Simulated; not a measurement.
The numbers below are computed, except where a source is named.
All-electron atom: Hs III in [Rn] 5f14 6d5 6f1 (not the ground configuration). Level of theory: non-relativistic Kohn-Sham, revTPSS, spin-polarised, spherical densities, point nucleus; open shells are filled with parallel spins first (spin-orbit coupling, left out, can overturn this in heavy ions); meta-GGA in the generalised Kohn-Sham scheme; relativity is left out, which matters for an element this heavy (a radial shooting solver on a logarithmic mesh with Libxc functionals).

Local quantities along the radius. ELF = 1/(1 + alpha^2) is the electron localisation function; alpha = (tau - tau_W)/tau_unif compares the Pauli kinetic energy density with that of the uniform gas (summed over spins); 4 pi r^2 rho is in e/bohr.

r (bohr),ELF,alpha,4 pi r^2 rho
0.0007631,0.999,0.02592,5.674
0.0009027,0.999,0.02699,7.705
0.001068,0.999,0.02831,10.40
0.001263,0.999,0.02997,13.96
0.001494,0.999,0.03206,18.58
0.001754,0.999,0.03458,24.20
0.002074,0.999,0.03797,31.60
0.002454,0.998,0.04243,40.74
0.002903,0.998,0.04839,51.76
0.003434,0.997,0.05653,64.63
0.00403,0.995,0.06730,78.34
0.004767,0.993,0.08347,93.67
0.005639,0.989,0.1075,109.0
0.00667,0.980,0.1445,122.8
0.007828,0.962,0.1999,133.2
0.00926,0.920,0.2940,139.7
0.01095,0.832,0.4488,141.2
0.01296,0.676,0.6930,138.4
0.01533,0.488,1.024,134.0
0.01799,0.366,1.316,132.4
0.02128,0.341,1.389,137.7
0.02517,0.421,1.174,152.5
0.02978,0.562,0.8836,174.4
0.03522,0.673,0.6975,195.7
0.04133,0.699,0.6567,206.5
0.04889,0.630,0.7663,203.2
0.05784,0.489,1.023,190.3
0.06842,0.395,1.237,182.1
0.08094,0.445,1.117,189.2
0.09498,0.579,0.8536,204.2
0.1124,0.656,0.7240,208.1
0.1329,0.579,0.8530,187.9
0.1572,0.402,1.219,159.9
0.186,0.385,1.263,151.6
0.2183,0.563,0.8810,162.0
0.2582,0.704,0.6477,160.3
0.3054,0.650,0.7339,125.6
0.3613,0.357,1.343,81.66
0.4274,0.260,1.688,62.90
0.5015,0.530,0.9413,67.38
0.5933,0.708,0.6419,69.27
0.7018,0.648,0.7368,55.76
0.8302,0.458,1.087,37.17
0.9821,0.352,1.357,24.70
1.152,0.450,1.105,18.76
1.363,0.625,0.7740,14.43
1.613,0.676,0.6922,9.941
1.908,0.591,0.8317,5.835
2.239,0.409,1.203,3.042
2.648,0.181,2.131,1.359
3.133,0.047,4.508,0.5859
3.706,0.015,8.001,0.3058
4.384,0.015,8.110,0.2323
5.144,0.019,7.101,0.2074
6.086,0.018,7.435,0.1556
7.199,0.010,9.735,0.08695
8.516,0.004,15.47,0.03665
10.07,0.001,30.39,0.01125
11.82,0.000,74.76,0.002484
13.98,0.000,267.5,0.0003102

On this mesh the ELF has minima near r = 0.021, 0.068, 0.19, 0.43, 0.98 bohr, which separate the shells, and maxima near 0.041 (0.70), 0.11 (0.66), 0.26 (0.70), 0.59 (0.71), 1.6 (0.68).

Self-consistent cycle (total energy in hartree, residual of the potential): 1: -37548.45976, 1e+01; 2: -37553.64241, 5e+00; 3: -37554.78862, 1e+00; 4: -37554.79386, 2e-01; 5: -37554.79784, 5e-02; 6: -37554.79808, 2e-02; 7: -37554.79813, 6e-03; 8: -37554.79814, 8e-04; 9: -37554.79814, 5e-04; 10: -37554.79814, 3e-05; 11: -37554.79814, 3e-05; 12: -37554.79814, 1e-06.

The calculation behind this took 0.41 s (wall time) on one thread of Arm Neoverse N1. The host was shared with other jobs.
